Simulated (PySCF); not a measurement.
Task: What does the PBE0-D3(BJ)/def2-SVP structure of `CC(C)O[SiH2]Cl` look like in three dimensions?

Result: 
```xyz
15
C3H9ClOSi angstrom
C      4.6562    5.9614    2.8014
C      5.5539    4.8343    3.2704
C      4.8133    3.7556    4.0361
O      6.5585    5.3915    4.1159
Si     8.1806    5.2089    3.9079
Cl     8.7425    5.8904    2.0327
H      3.8574    5.5823    2.1465
H      5.2412    6.7079    2.2451
H      4.1941    6.4595    3.6677
H      6.0342    4.3778    2.3828
H      5.5075    2.9696    4.3687
H      4.3296    4.1861    4.9263
H      4.0398    3.2891    3.4076
H      8.5916    3.7785    3.9631
H      8.8438    6.0332    4.9448
```

Any rigid rotation of these coordinates is as good. Atoms count from 1 in this order. Si5 (chlorine-bound silicon) is distorted tetrahedral (angles from 105.9° to 112.6°).

Bonds between heavy atoms (Å): C1–C2 1.515, C2–C3 1.516, C2–O4 1.426, O4–Si5 1.646, Si5–Cl6 2.073.

The calculation used PBE0-D3(BJ)/def2-SVP geometry optimisation, gas phase in PySCF 2.14.0.

Point group: C1 (no symmetry element, even within 0.4 Å). Whether it is a minimum is left open (no frequencies). One conformer, not necessarily the lowest (C1–C2–O4–Si5 -125°, C2–O4–Si5–Cl6 57°).

Time: 4.2 min. Hardware: Arm Neoverse V1, one thread (shared host). These figures are those of the optimisation.
